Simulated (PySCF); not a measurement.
Two species compared at the same levels of theory.

First species: MoSeF4 (singlet state).
SMILES: `[F][Mo]([F])([F])([F])=[Se]`

Second species: CH7FGeSi.
InChI=1S/CH7FGeSi/c2-4-1-3/h1,4H2,3H3

Levels: PBE0/def2-SVPD for dipole moment, HOMO energy, LUMO energy, HOMO–LUMO gap and static isotropic polarisability; TDDFT PBE0/def2-SVPD for lowest singlet excitation; TDA PBE0/def2-SVPD for lowest triplet excitation (Tamm–Dancoff); PBE0-D3(BJ)/def2-SVP for rotational constant A and rotational constant C. Geometries: PBE0-D3(BJ)/def2-SVP. Each species is one conformer at its optimised geometry, gas phase (atoms past krypton carry core potentials, spin–orbit coupling is left out). Electronic properties by PySCF.

The conformers computed, where there is a choice (atom-mapped SMILES and torsion angles):
- `[F:1][SiH2:2][CH2:3][GeH3:4]`: F1–Si2–C3–Ge4 179°

Problem. Which has the higher S1 energy?

Solution. The second: 7.60 eV against 2.94 eV, a difference of 4.66 eV.

Problem. Which has the higher rotational constant C?

Solution. The first: 1.130 GHz against 1.065 GHz, a difference of 0.065 GHz.

Problem. Which of the two has the higher LUMO energy, and by how much?

Solution. The second: -0.15 eV against -4.55 eV, a difference of 4.40 eV.

Problem. Which has the higher rotational constant A?

Solution. The second: 15.196 GHz against 2.119 GHz, a difference of 13.077 GHz.

Problem. Which has the higher T1 energy?

Solution. The second: 7.09 eV against 2.35 eV, a difference of 4.74 eV.

Problem. Which has the higher dipole moment?

Solution. The first: 2.16 D against 1.62 D, a difference of 0.54 D.

Problem. Which of the two has the higher static isotropic polarisability, and by how much?

Solution. The second: 70.2 au against 68.7 au, a difference of 1.5 au.

Problem. Which of the two has the higher HOMO–LUMO gap, and by how much?

Solution. The second: 8.82 eV against 4.63 eV, a difference of 4.19 eV.

On the first: The vertical singlet–triplet gap S1 − T1 is 0.59 eV (TDDFT singlet less Tamm–Dancoff triplet). In atomic units the dipole is 0.85 e·bohr (1 au = 2.5417 D). Atoms past krypton carry effective core potentials; spin–orbit coupling is left out.

On the second: The dipole equals about 5.4 × 10⁻³⁰ C·m (1 D = 3.33564 × 10⁻³⁰ C·m). The vertical singlet–triplet gap S1 − T1 is 0.51 eV (TDDFT singlet less Tamm–Dancoff triplet; S1: HOMO→LUMO, weight 0.91; T1: HOMO→LUMO, weight 0.91). Relativistic effects, spin–orbit coupling among them, are left out although an element past zinc is present.

Wall-clock times with 6 to 11 atoms in the input: PBE0-D3(BJ)/def2-SVP geometry optimisation (2 runs), 30 to 66 s each; TDDFT PBE0/def2-SVPD (2 runs), 49 s to 1.8 min each. They ran on one thread (processor not recorded). This isn't a like-for-like benchmark.
